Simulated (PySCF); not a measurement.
Structure problem from calculated spectra and properties.

Formula: C5H7FO2S.

* Dipole: 3.83 D [PBE0/def2-SVPD]
* UV, first state: lowest singlet excitation: 6.54 eV (189 nm, f = 0.038) [TDDFT PBE0/def2-SVPD]
* Triplet: lowest triplet excitation (Tamm–Dancoff): 4.26 eV [TDA PBE0/def2-SVPD]
* Polarisability: 81.9 au [PBE0/def2-SVPD]
* 13C NMR: chemical shifts (computed TMS as zero) by class: 143.3 (1 C), 125.0 (1 C), 85.9 (1 C), 62.3 (1 C), 59.4 (1 C) ppm [GIAO PBE0/pcSseg-1]
* Rotational structure: rotational constants A, B, C: 3.480, 0.826, 0.783 GHz [GFN2-xTB]
* NMR, other nuclei: isotropic shieldings of nuclei other than C and H, by class: 100 (2 O), 432 (1 F), 152 (1 S) ppm [GIAO PBE0/pcSseg-1]
* UV, strongest line: among the 6 lowest singlet transitions: S2 at 6.79 eV (183 nm, f = 0.155) [TDDFT PBE0/def2-SVPD]

Gas-phase values; electronic properties from PySCF, density fitting. Levels stand in brackets. One conformer (not necessarily the lowest) at the GFN2-xTB geometry, without solvent, vibrations or thermal averaging. Each NMR value is the plain mean over a class of atoms that symmetry, rotation or inversion makes alike.

Question: Propose a structure and show how it fits.

Answer: Numbering: `[O:1]=[S:2]1(=[O:3])[CH2:4][CH:5]=[C:6]([CH2:7][F:8])[CH2:9]1`. 5 carbons fall into 5 classes; from least to most shielded: fully substituted alkene carbon [C6] (143.3 ppm), alkene CH carbon [C5] (125.0 ppm), sp3 C–F carbon [C7] (85.9 ppm), ring sp3 carbon bound to sulfur [C4] (62.3 ppm), ring sp3 carbon bound to sulfur [C9] (59.4 ppm). The other shieldings belong to: 100 ppm, sulfonyl oxygen [O1/O3]; 432 ppm, alkyl fluorine [F8]; 152 ppm, sulfonyl sulfur [S2]. S1 is mainly HOMO−1→LUMO (weight 0.97); the largest Löwdin shares of the orbital it empties are 0.26 on a sulfonyl oxygen, 0.22 on a sulfonyl oxygen and 0.14 on each of 2 atoms of one kind (sp3 carbon bound to sulfur), of the orbital it fills 0.29 on the alkene CH carbon, 0.28 on the fully substituted alkene carbon, 0.07 on an sp3 carbon bound to sulfur and 0.06 on an sp3 carbon bound to sulfur. The optimised geometry has point group C1 and is an asymmetric top. Structure: `O=S1(=O)CC=C(CF)C1`. Computed isomers that give other values at the same levels: `C[C@@H]1CC(F)=CS1(=O)=O` (13C chemical shifts (computed TMS as zero) by class: 178.7 (1 C), 122.6 (1 C), 65.1 (1 C), 37.3 (1 C), 12.6 (1 C) ppm); `O=S1(=O)C=C(CF)CC1` (13C chemical shifts (computed TMS as zero) by class: 153.9 (1 C), 137.8 (1 C), 86.1 (1 C), 56.3 (1 C), 26.6 (1 C) ppm). The assignments are read from this structure; whether some other isomer fits the data as well wasn't checked.

Wall time of the runs with 16 atoms in the input: PBE0/pcSseg-1 NMR shielding (3 runs), 33 to 77 s each; TDDFT PBE0/def2-SVPD, 1.8 min. They ran on one thread of various Arm Neoverse and Intel Xeon processors. Each time covers all that its run computed. The hosts were shared with other jobs, which can slow a run.
